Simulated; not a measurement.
Harmonic frequencies (cm⁻¹) at PBE0-D4/def2-TZVP from the program: 97, 101, 204, 268, 573, 605, 679, 692, 1098, 1175, 1187, 1469, 1484, 1499, 1888, 3011, 3083, 3114.

Each molecule was computed in one conformer, which needn't be the lowest.

Question: Which molecule is it?
A. `C[O][SbH][F]`
B. `[F][Sb]([SiH3])[Cl]`
C. `[SiH3][Sb]([Cl])[Cl]`
D. `C[O][Sb]([F])[F]`

Answer: A.

Wall-clock times of runs on species here: PBE0-D4/def2-TZVP vibrational analysis (4 runs), 49 s to 7 min each. They ran on 2 to 4 threads of AMD EPYC 7B13 or AMD EPYC 9R45 (where recorded). Some shared hosts; development build.
